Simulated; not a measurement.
The numbers below are computed, except where a source is named.
Species: the lanthanum ion La2+. Configuration: [Kr] 4d10 5s2 5p5 5d1 6d1 (not the ground configuration).

Code: a radial shooting solver on a logarithmic mesh with Libxc functionals. Model: Dirac Kohn-Sham, B86b exchange with PBE correlation, spin-unpolarised, spherical densities, finite nucleus; open shells are shared between the two j in proportion to 2j + 1; Fermi nuclear charge, rms radius 4.855 fm.

Energy parts (hartree):
total: -8496.2102
kinetic: 9091.7200
electron-nucleus: -20628.2320
Hartree: 3244.3842
exchange-correlation: -204.0824

Orbitals (lengths in bohr, moments of r in powers of bohr):
| orbital | occ. | eigenvalue (hartree) | <r> |
|---|---|---|---|
| 1s1/2 | 2 | -1423.704 | 0.02507 |
| 2s1/2 | 2 | -227.1995 | 0.1070 |
| 2p1/2 | 2 | -214.3235 | 0.08990 |
| 2p3/2 | 4 | -199.1380 | 0.09600 |
| 3s1/2 | 2 | -49.20317 | 0.2848 |
| 3p1/2 | 2 | -43.77277 | 0.2746 |
| 3p3/2 | 4 | -40.81299 | 0.2867 |
| 3d3/2 | 4 | -31.29951 | 0.2577 |
| 3d5/2 | 6 | -30.66636 | 0.2615 |
| 4s1/2 | 2 | -10.54542 | 0.6539 |
| 4p1/2 | 2 | -8.54637 | 0.6743 |
| 4p3/2 | 4 | -7.91637 | 0.7011 |
| 4d3/2 | 4 | -4.63769 | 0.7608 |
| 4d5/2 | 6 | -4.52812 | 0.7703 |
| 5s1/2 | 2 | -2.14178 | 1.533 |
| 5p1/2 | 1.66667 | -1.58347 | 1.697 |
| 5p3/2 | 3.33333 | -1.48415 | 1.765 |
| 5d3/2 | 0.4 | -0.72316 | 2.357 |
| 5d5/2 | 0.6 | -0.71197 | 2.386 |
| 6s1/2 | 0 | -0.60646 | 3.557 |
| 6p1/2 | 0 | -0.47057 | 4.173 |
| 6p3/2 | 0 | -0.45408 | 4.321 |
| 6d3/2 | 0.4 | -0.28760 | 5.833 |
| 6d5/2 | 0.6 | -0.28562 | 5.868 |

The highest occupied level is 6d5/2 at -7.772 eV. The configuration is held as typed, so some empty levels lie below it. The density falls to 0.001 e/bohr^3 at r = 4.10 bohr. Summed over all electrons, <r^2> = 79.48 bohr^2, which gives a Langevin (diamagnetic) susceptibility term of -63 x 10^-6 cm^3/mol. The electron density at the nucleus is 3.518e+05 e/bohr^3.

Timing: the run behind this took 0.16 s (wall time) on one thread (processor not recorded).
